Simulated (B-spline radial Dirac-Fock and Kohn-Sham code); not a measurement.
## Core and valence levels of Bk³⁺

System: the Bk³⁺ ion, configuration [Rn] 5f7 7s1 (an excited configuration); nuclear rms radius 5.8153 fm (A = 247).

The computed values come from an atomic code on a B-spline grid: multi-electron Dirac-Fock with separately optimised hole states, Breit and Lamb-shift corrections added in first order. No correlation. Energies are counted from the vacuum level. Subshells whose hole state is unreliable or did not converge are left out.

All terms are in eV, carry their sign (relaxation lowers the binding energy) and add up to the binding energy; ⟨r⟩ is the mean radius of the orbital in the initial state.

```
subshell  −ε (Koopmans)  relaxation    Gaunt  retardation  self-energy  vacuum polarisation  binding energy  ⟨r⟩ (bohr)
      1s       132591.5     -109.87  -640.77        62.36      -424.87               115.01        131593.4       0.013
      2s        25503.9      -65.79   -80.19         6.37       -72.10                19.00         25311.1       0.052
   2p1/2        24615.0      -72.03  -134.54        12.23        -8.29                 2.71         24415.1       0.042
   2p3/2        19613.7      -64.81   -82.71        20.32        -6.70                -0.55         19479.2       0.053
      3s         6664.4      -37.66   -16.25         1.32       -16.95                 4.49          6599.3       0.136
   3p1/2         6259.1      -39.40   -27.08         1.97        -2.40                 0.71          6192.9       0.127
   3p3/2         5079.8      -35.41   -16.12         4.18        -1.81                -0.17          5030.4       0.147
   3d3/2         4449.8      -39.35   -12.04         1.20         1.03                -0.20          4400.5       0.126
   3d5/2         4219.8      -38.08    -8.48         1.31         0.46                -0.18          4174.8       0.132
      4s         1825.2      -18.03    -3.83         0.31        -4.59                 1.23          1800.3       0.293
   4p1/2         1638.2      -18.25    -6.50         0.44        -0.55                 0.18          1613.5       0.291
   4p3/2         1318.8      -16.16    -3.46         1.02        -0.41                -0.06          1299.7       0.328
   4d3/2         1022.8      -16.56    -2.04         0.17         0.32                -0.06          1004.7       0.322
   4d5/2          964.9      -15.97    -1.17         0.20         0.18                -0.06           948.1       0.333
   4f5/2          574.7      -17.05     0.01        -0.11         0.30                -0.05           557.8       0.318
   4f7/2          559.1      -16.73     0.41        -0.10         0.24                -0.05           542.9       0.324
      5s          459.0       -7.50    -0.86         0.06        -1.17                 0.32           449.8       0.605
   5p1/2          381.0       -7.17    -1.44         0.08        -0.10                 0.04           372.4       0.626
   5p3/2          301.1       -6.03    -0.67         0.23        -0.06                -0.02           294.5       0.702
   5d3/2          183.7       -5.26    -0.24         0.01         0.10                -0.02           178.3       0.774
   5d5/2          171.4       -4.93    -0.07         0.02         0.07                -0.02           166.5       0.801
      5f          45.90       -2.82     0.16        -0.03         0.06                -0.01           43.26       1.117
   6p1/2          73.13       -1.36    -0.24         0.01        -0.01                 0.00           71.53       1.438
   6p3/2          58.09       -0.92    -0.09         0.04         0.00                -0.01           57.10       1.652
      7s          27.95       -0.07    -0.02         0.00        -0.04                 0.01           27.82       3.063
```

For the deepest level, K (1s), the Breit terms make up -0.440 % of the binding energy, QED -0.235 % and orbital relaxation -0.083 %.
